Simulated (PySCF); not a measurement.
C2H8FNSi2, SMILES F[C@@H]1[Si@@H](N)[SiH2]C1. Atoms are numbered in the order given.

```xyz
14

N      2.4845     0.4007    -0.3666
Si     0.9395     0.0492     0.3049
Si    -0.9147     1.4781     0.4643
C     -1.6716    -0.2567     0.1377
C     -0.4884    -0.8743    -0.6242
F     -0.4908    -2.2659    -0.6168
H      3.2811    -0.2068    -0.2070
H      2.6015     0.9661    -1.2000
H      1.1671    -0.6818     1.5888
H     -1.1207     2.4039    -0.6935
H     -1.3548     2.1557     1.7195
H     -1.7628    -0.7594     1.1188
H     -2.6438    -0.3394    -0.3750
H     -0.5288    -0.5466    -1.6838
```
Charge 0, spin multiplicity 1.

Geometry optimised at r2SCAN-D4/def2-SVP. The structure was generated by enumeration; whether it is a known compound was not checked. The values are those of a single conformer.

Two levels are set side by side: PBE/pcSseg-1 (PySCF) and PBE0/pcSseg-1 (PySCF). GIAO shifts against CFCl3 (¹⁹F), NH3 (¹⁵N), TMS (²⁹Si), TMS (¹H), TMS (¹³C) at the same level; non-relativistic, no solvent, atoms listed together averaged. Differences are taken from unrounded values.

```json
[
 {"quantity": "δ(¹⁵N) of N1 (ppm)", "PBE0": "24.2"},
 {"quantity": "δ(²⁹Si) of Si2 (ppm)", "PBE0": "-14.4"},
 {"quantity": "δ(²⁹Si) of Si3 (ppm)", "PBE0": "-80.0"},
 {"quantity": "δ(¹³C) of C4 (ppm)", "PBE0": "13.4"},
 {"quantity": "δ(¹³C) of C5 (ppm)", "PBE0": "97.7"},
 {"quantity": "δ(¹⁹F) of F6 (ppm)", "PBE0": "-198.0"},
 {"quantity": "δ(¹H) of H9 (ppm)", "PBE0": "5.15"},
 {"quantity": "δ(¹H) of H14 (ppm)", "PBE0": "5.04"}
]
```

Q: What does PBE give, and how far is it from PBE0? (Estimate from the structure and the level; the computed values follow.)

A: 
```
quantity                 PBE  PBE minus PBE0
--------------------  ------  --------------
δ(¹⁵N) of N1 (ppm)      30.4             6.2
δ(²⁹Si) of Si2 (ppm)   -15.3            -0.9
δ(²⁹Si) of Si3 (ppm)   -85.5            -5.4
δ(¹³C) of C4 (ppm)      14.7             1.2
δ(¹³C) of C5 (ppm)     102.4             4.7
δ(¹⁹F) of F6 (ppm)    -205.3            -7.3
δ(¹H) of H9 (ppm)       5.20            0.06
δ(¹H) of H14 (ppm)      5.23            0.19
```

Rough cost on one machine, each run with all the roots and properties that it gave: PBE0 against PBE within a factor of 2.
